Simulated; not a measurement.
Program: an electronic-structure code. Geometries: PBE0-D4/def2-TZVP. ΔE: electronic, gas phase. CCSD(T)/CBS adds triple-zeta CCSD(T) − MP2 to the extrapolated MP2 energy (def2 sets, frozen cores). This one scheme is used for every species. Functionals use def2-TZVPP. B3LYP here is the variant with VWN-RPA as its local correlation; programs differ in this. For Ga outer-core shells are correlated without core-valence functions, which leaves a few kJ/mol of doubt a bond. Scalar relativity is left out up to krypton. Each species was taken in one conformer, which may not be the lowest.

`[NH2][GaH][SiH3]` + CH₃NH₂ → `N[CH2][GaH][SiH3]` + NH₃  (formal exchange of groups at a Ga–N bond)

| level | ΔE (kJ/mol) |
| --- | --- |
| B3LYP | 82.5 |
| HF/def2-TZVPP | 88.2 |
| CCSD(T)/def2-TZVPP | 77.7 |
| SCS-MP2/def2-QZVPP | 80.9 |

**Question.** What does CCSD(T)/CBS give? (Best estimate.)

**Answer.** Computed: +77.0 kJ/mol. The listed levels differ from it by 5.5, 11.2, 0.7, 3.9 kJ/mol.

Largest T1 diagnostic among the species: 0.015.

In def2-TZVPP, CCSD(T) changes the Hartree–Fock value by −10.5 kJ/mol (the triples alone add −0.7 kJ/mol) and MP2 changes it by −9.9 kJ/mol. The D4 term adds −5.4 kJ/mol with B3LYP and −3.1 kJ/mol with PBE0; it sums over pairs of atoms, weighted by their polarisabilities, and B3LYP, whose exchange is more repulsive, gets the larger term.

CCSD(T)/CBS has its own doubt, a few kJ/mol and more with outer-core shells, so smaller differences from it don't rank the levels.

Wall times of runs on species here (4 to 12 atoms): PBE0-D4/def2-TZVPP single point (4 runs), 0.46 to 3.7 s each; CCSD(T)/def2-TZVPP single point (4 runs), 1.6 s to 3.3 min each. They ran on 2 to 4 threads of AMD EPYC 7R13 or Arm Neoverse V2 (where recorded). Some hosts were shared with other jobs. The program was a development build.
